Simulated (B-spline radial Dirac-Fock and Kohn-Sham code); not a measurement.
Form factor and incoherent scattering function of Cm⁸⁸⁺

System: Cm⁸⁸⁺, [He] 2s2 2p4.

Level of theory: configuration-average Dirac-Fock orbitals; an atomic code on a B-spline grid. f₀ is the Fourier transform of the spherical electron density, S the Waller-Hartree incoherent function, and s = sin θ/λ. The electron scattering factor follows from the Mott-Bethe formula f_e = 0.023934 Å⁻¹·(Z − f₀)/s².

```
s (Å⁻¹)     f₀      S  f_e (Å)
      0  8.000  0.000        –
   0.05  8.000  0.000  842.480
    0.1  7.999  0.002  210.622
   0.15  7.997  0.004   93.612
    0.2  7.995  0.007   52.658
   0.25  7.991  0.011   33.702
    0.3  7.988  0.016   23.405
   0.35  7.983  0.022   17.197
    0.4  7.978  0.028   13.167
   0.45  7.972  0.036   10.404
    0.5  7.966  0.044    8.428
    0.6  7.951  0.063    5.854
    0.7  7.934  0.086    4.302
    0.8  7.913  0.112    3.294
    0.9  7.891  0.141    2.603
      1  7.865  0.174    2.109
    1.1  7.837  0.209    1.744
    1.2  7.807  0.248    1.466
    1.4  7.739  0.335    1.078
    1.6  7.661  0.433    0.826
    1.8  7.575  0.542    0.653
      2  7.480  0.660    0.530
    2.5  7.210  0.994    0.340
      3  6.899  1.369    0.237
    3.5  6.557  1.771    0.175
      4  6.194  2.186    0.134
      5  5.443  3.009    0.087
      6  4.709  3.764    0.061
```

f₀ starts at the number of electrons, 8. The sum of ⟨r²⟩ over the electrons is 0.01853 bohr². For an ion f_e diverges as s goes to zero, because of the net charge.

Values without a named source are computed, but for edge energies of neutral atoms, which are taken from tables.
